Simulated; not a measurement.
Reactions of C₃H₁₁NSi, SMILES `C[SiH2]N(C)C`.

Isolated molecules relaxed with PBE0-D4/def2-TZVP; ΔE leaves out vibrations. CBS: MP2 limit from def2 TZ/QZ plus the TZ coupled-cluster correction, frozen cores. This one scheme is used for every species, atoms too. Functionals use def2-TZVPP. No spin–orbit coupling; open shells (•) take unrestricted orbitals. Spin–orbit coupling would lower the free atoms: a little for C, Si. Elements past krypton have def2 core potentials. Bonds to Br, Ge, Mg, Te are less sure, by a few kJ/mol each and by 10 to 20 or more in all where they break to atoms, as the def2 sets lack core-valence functions. Scalar relativity is left out up to krypton. One conformer a species, not always the lowest.

```json
{"reaction": "`C[SiH2]N(C)C` + `[OH][GeH2][S]S` → `CN(C)[SiH2]S` + `C[S][GeH2][OH]`", "CCSD(T)/CBS(def2) (kJ/mol)": "?"}
{"reaction": "`C[SiH2]N(C)C` + `[SiH3][TeH]` → `C[SiH2][Te][SiH3]` + `CNC`", "CCSD(T)/CBS(def2) (kJ/mol)": "-24"}
{"reaction": "`C[SiH2]N(C)C` + `CCC` → `CC[SiH2]C` + `CN(C)C`", "CCSD(T)/CBS(def2) (kJ/mol)": "73"}
{"reaction": "`C[SiH2]N(C)C` + `[AlH2][NH][SiH3]` → `C[SiH2][NH][AlH2]` + `CN(C)[SiH3]`", "CCSD(T)/CBS(def2) (kJ/mol)": "-1"}
{"reaction": "`C[SiH2]N(C)C` → `C[N]C`• + `C[SiH2]`•", "CCSD(T)/CBS(def2) (kJ/mol)": "?"}
{"reaction": "`C[SiH2]N(C)C` → `CN(C)C` + `[SiH2]`", "CCSD(T)/CBS(def2) (kJ/mol)": "340"}
{"reaction": "`C[SiH2]N(C)C` + `CCO` → `CCO[SiH2]C` + `CNC`", "CCSD(T)/CBS(def2) (kJ/mol)": "-47"}
{"reaction": "`C[SiH2]N(C)C` + `C[CH2][Mg][Br]` → `CN(C)[SiH](C)C` + `[CH3][Mg][Br]`", "CCSD(T)/CBS(def2) (kJ/mol)": "-69"}
{"reaction": "`C[SiH2]N(C)C` → `C[Si]N(C)C` + H₂", "CCSD(T)/CBS(def2) (kJ/mol)": "?"}
{"reaction": "`C[SiH2]N(C)C` → 3 C• + 11 H• + N• + Si•", "CCSD(T)/CBS(def2) (kJ/mol)": "5843"}
```

(1) Fill in the missing values. (Best estimate.)

Largest T1 diagnostic: 0.014, for `[SiH2]`.

Answers

(1) The calculation gave: `C[SiH2]N(C)C` + `[OH][GeH2][S]S` → `CN(C)[SiH2]S` + `C[S][GeH2][OH]`: -53.9 kJ/mol; `C[SiH2]N(C)C` → `C[N]C`• + `C[SiH2]`•: +408.8 kJ/mol; `C[SiH2]N(C)C` → `C[Si]N(C)C` + H₂: +168.5 kJ/mol.

Wall-clock times of runs on species here (2 to 19 atoms): PBE0-D4/def2-TZVPP single point (23 runs), 0.05 to 11 s each on 2 to 4 threads, plus one NVIDIA H100 GPU for 3 of the runs; PBE0-D4/def2-TZVP vibrational analysis (18 runs), 0.15 s to 3.1 min each on 2 to 4 threads, plus one NVIDIA H100 GPU for one of the runs. They ran on various AMD EPYC, Arm Neoverse and Intel Xeon processors (where recorded). Some hosts and some GPUs were shared, so the times are rough. The program was a development build.
